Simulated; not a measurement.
PBE against CCSD(T) for KCl. Each level is taken at its own relaxed geometries (where no basis is named, def2-TZVP; correlated levels with the program's default frozen cores; DFT functionals carry a dispersion term only where D3 is named; B3LYP without a tag has the VWN-RPA local term).

The structure compared is the lowest at CCSD(T) among those that both levels reach and that pass the checks made (modes over 15 cm⁻¹, clear bonding, no singlet with degenerate open orbitals and, where defined, T1 under 0.022 for singlets or 0.03 for open shells and <S²> within 0.1 of the pure value). Its geometry at CCSD(T):

```xyz
2

K     -0.8462    -0.7187    -0.7798
Cl     0.8462     0.7187     0.7798
```
Charge 0, spin multiplicity 1.

| quantity | B3LYP/6-31G* | PBE | r2SCAN | r2SCANh | B3LYP (VWN5) | PBE0 | CAM-B3LYP | CCSD(T) |
|---|---|---|---|---|---|---|---|---|
| mean Cl–K bond of the singlet (Å) | 2.676 | ___ | 2.695 | 2.692 | 2.703 | 2.684 | 2.689 | 2.713 |
| highest mode of the singlet (cm⁻¹) | 277 | ___ | 275 | 277 | 272 | 276 | 279 | 276 |

Estimate the withheld PBE values from the levels shown.


- mean Cl–K bond of the singlet (Å), PBE: 2.689
- highest mode of the singlet (cm⁻¹), PBE: 271

PBE − CCSD(T): mean Cl–K bond of the singlet (Å) -0.024; highest mode of the singlet (cm⁻¹) -5.

Singlets are restricted at CCSD(T). Singlets are unrestricted at B3LYP/6-31G*, PBE, r2SCAN, r2SCANh, B3LYP (VWN5), PBE0, CAM-B3LYP. CCSD(T) started from a stationary point reached with r2SCANh/def2-TZVP. Multiplicity 3 is left out (a mode under 15 cm⁻¹ at CCSD(T)). Multiplicity 5 is left out (unconverged or unlike at the two levels, or too high above the lowest end found). 

CCSD(T) is a level with limits of its own, so these are differences from it and not errors. Atoms up to krypton are treated without relativity. Differences are taken before rounding.
CCSD(T): Frozen core orbitals: 10, fewer than the noble-gas cores hold.
Bonds are judged by distance (1.2 times the sum of covalent radii, 1.32 for bridging hydrogen, 1.5 where pieces are held stiffly; atoms across a flat four-ring of two O, N, S or halogen bridges, and doubly bridged s-block atoms, are not joined).
